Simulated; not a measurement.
Trend from V4+ to Db4+: ionisation energy by Delta-SCF between NIST ground configurations, and size. Method: Dirac Kohn-Sham, PBE, spin-unpolarised, spherical densities, finite nucleus; open shells are shared between the two j in proportion to 2j + 1; Fermi nuclear charge, rms radius of each element as measured or else 0.836 A^(1/3) + 0.57 fm; computed with a radial shooting solver on a logarithmic mesh with Libxc functionals.

[
 {"species": "V4+", "configuration": "[Ar] 3d1", "configuration of the ion": "[Ar]", "IE (eV)": "65.223", "NIST (eV)": "65.282", "kind": "exp.", "-e(HOMO) (eV)": "55.142 (3d5/2)", "outermost": "3d5/2", "<r> outermost (bohr)": "1.08"},
 {"species": "Nb4+", "configuration": "[Kr] 4d1", "configuration of the ion": "[Kr]", "IE (eV)": "50.284", "NIST (eV)": "50.573", "kind": "exp.", "-e(HOMO) (eV)": "43.302 (4d5/2)", "outermost": "4d5/2", "<r> outermost (bohr)": "1.61"},
 {"species": "Ta4+", "configuration": "[Xe] 4f14 5d1", "configuration of the ion": "[Xe] 4f14", "IE (eV)": "47.516", "NIST (eV)": "48.27", "kind": "semi-emp.", "-e(HOMO) (eV)": "40.731 (5d5/2)", "outermost": "5d5/2", "<r> outermost (bohr)": "1.75"},
 {"species": "Db4+", "configuration": "[Rn] 5f14 6d1", "configuration of the ion": "[Rn] 5f14", "IE (eV)": "43.693", "NIST (eV)": "43", "kind": "theory", "-e(HOMO) (eV)": "37.256 (6d5/2)", "outermost": "6d5/2", "<r> outermost (bohr)": "2.00"}
]

Reference values: NIST Atomic Spectra Database (exp. = measured, semi-emp. = semi-empirical, theory = theoretical value adopted there). Spin polarisation and multiplet splitting are left out, so open shells lie too high by an amount that depends on their filling. Sharing an open shell by 2j + 1 raises it above the true ground level by a part of the spin-orbit splitting, which enters the differences from NIST.

Beside tabulated values, note that spin-unpolarised runs miss the spin-polarisation part of the exchange energy of open shells.

Run times: 8 timed runs behind this took 0.07 to 0.24 s of wall time each (median 0.15 s), on one thread (processor not recorded).
